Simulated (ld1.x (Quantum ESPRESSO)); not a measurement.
## Building the PAW potential for Ag (LDA (PZ), scalar-relativistic).

* Element: Ag
* Generator: ld1.x (Quantum ESPRESSO) 7.5
* Type: PAW
* Functional: LDA (PZ)
* Relativity: scalar-relativistic
* Frozen core: [Ar] 3d10 4s2
* Valence charge: 17
* Reference configuration: 4p6 4d10 5s1 5p0
* Partial waves: 5s (bound): rcut 2.00, rcutus 2.70 bohr; 5s channel at 1 Ry: rcut 2.00, rcutus 2.70 bohr; 4p (bound): rcut 1.35, rcutus 1.60 bohr; 5p (bound, empty): rcut 1.35, rcutus 1.60 bohr; 4d (bound): rcut 1.25, rcutus 1.50 bohr; 4d channel at 3.3 Ry: rcut 1.25, rcutus 1.50 bohr
* Local potential: all-electron potential smoothed inside 2.15 bohr (lloc = -1)
* Core correction: Bessel-smoothed model core, default radius (core density twice the valence density)
* Augmentation charge: BESSEL, radius 1.40 bohr

All-electron outer shells of the reference configuration (LDA (PZ), scalar-relativistic, ld1.x):

| shell | level (eV) | outermost node (bohr) | outermost maximum (bohr) |
| --- | --- | --- | --- |
| 3d | -358.91 | – | 0.27 |
| 4s | -95.08 | 0.44 | 0.82 |
| 4p | -58.67 | 0.44 | 0.87 |
| 4d | -7.66 | 0.43 | 1.04 |
| 5s | -4.72 | 1.11 | 2.49 |
| 5p | -0.85 | 1.25 | 3.67 |

Q: Does the generator finish with these settings?

A: Yes, a potential is produced and its reference levels are reproduced.

Q: Estimate the cutoffs (Ry, on a coarse ladder) from which the occupation-weighted sum of valence levels, in a spherical-Bessel basis at the reference potential, stays within 10 and 1 mRy of its value at 400 Ry.

A: 50 Ry and 90 Ry.

Q: What does a ghost test show?

A: No extra level below or beside the all-electron valence levels (s, p, d, f tested).

Q: Is the overlap operator S = 1 + Σ q|β⟩⟨β| positive definite (Bessel basis up to 400 Ry)?

A: Yes: its lowest eigenvalue is 0.10 (p channel).

Q: Which valence shell sets the plane-wave cutoff?

A: 4d: its level needs 50 Ry to come within 1 mRy, against 35 Ry for 4p.

Its largest configuration-test error is -28 meV (4p5 4d10 5s1 5p0). Test run stopped at test 6 of 9 (negative rho), 1 before it not solved. Not counted: 4p6 4d8 5s0 5p0 (solver errors, printed error -2307 eV).

Time and hardware: the run behind this needed 1.8 s (wall time) on one thread (processor not recorded).
